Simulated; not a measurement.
Species: Sc II. Configuration: [Ar] 3d1 4s1.

Method: non-relativistic Kohn-Sham, PBE, spin-polarised, spherical densities, point nucleus; open shells are filled with parallel spins first; computed with a radial shooting solver on a logarithmic mesh with Libxc functionals.

Energy parts (hartree):
total: -760.15484
kinetic: 759.44964
electron-nucleus: -1794.59769
Hartree: 313.51816
exchange-correlation: -38.52494

Orbitals (lengths in bohr, moments of r in powers of bohr):
orbital	occ.	eigenvalue (hartree)	<1/r>
1s up	1	-160.8820	20.53
1s down	1	-160.8810	20.53
2s up	1	-17.51444	4.249
2s down	1	-17.50488	4.251
2p up	3	-14.50670	4.182
2p down	3	-14.49914	4.183
3s up	1	-2.27079	1.293
3s down	1	-2.23581	1.295
3p up	3	-1.50605	1.169
3p down	3	-1.46988	1.172
3d up	1	-0.38818	0.8018
3d down	0	-0.34518	0.8182
4s up	1	-0.37378	0.3895
4p up	0	-0.24678	0.3180

The highest occupied level is 4s up at -10.171 eV. The density falls to 0.001 e/bohr^3 at r = 4.25 bohr. Summed over all electrons, <r^2> = 29.74 bohr^2, which gives a Langevin (diamagnetic) susceptibility term of -23.6 x 10^-6 cm^3/mol. The spin density at the nucleus is 2.988 e/bohr^3 (1s 0.033, 2s -0.173, 3s -0.062, 4s 3.190), a Fermi contact field of 157 T. Virial ratio -V/T = 2.00093. For comparison, the ionisation energy in NIST's Atomic Spectra Database is 12.800 eV (measured). In exact Kohn-Sham theory the highest level is minus the ionisation energy, but local and semilocal functionals leave it too shallow, through self-interaction and a potential that decays too fast; potentials with the right tail come closer.

The run behind this took 0.17 s of wall time on one thread (processor not recorded).
